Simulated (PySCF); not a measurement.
PySCF was given this input for thionyl fluoride (SOF₂) with one S–F bond stretched to twice its length. The run is a closed-shell, spin-restricted one; a broken-symmetry unrestricted solution, which can lie lower for such a stretched bond, was not tried.
```python
from pyscf import gto, scf, dft

mol = gto.M(
    atom='''
O     1.364314   -0.149536   -0.377770
S     0.202538   -0.006309    0.407834
F    -0.666917    1.265417   -0.235497
F    -2.014289   -2.236251   -0.715327
''',
    basis='3-21g',
    charge=0,
    spin=0,
    verbose=4,
)

mf = dft.RKS(mol)
mf.xc = 'b3lyp'
mf.kernel()
```

**Question.** What does this run give for the total energy, HOMO-LUMO gap, Mulliken (on the basis functions themselves) charges in atom order, number of basis functions, nuclear repulsion energy, HOMO energy?

**Answer.** 
```
Property                                                                                           Result
------------------------------------------------------------------  -------------------------------------
total energy                                                                               -669.336604 Ha
HOMO-LUMO gap                                                                                     1.42 eV
Mulliken (on the basis functions themselves) charges in atom order  O1 -0.50, S2 1.08, F3 -0.31, F4 -0.27
number of basis functions                                                                              40
nuclear repulsion energy                                                                      152.7716 Eh
HOMO energy                                                                                      -7.00 eV
```
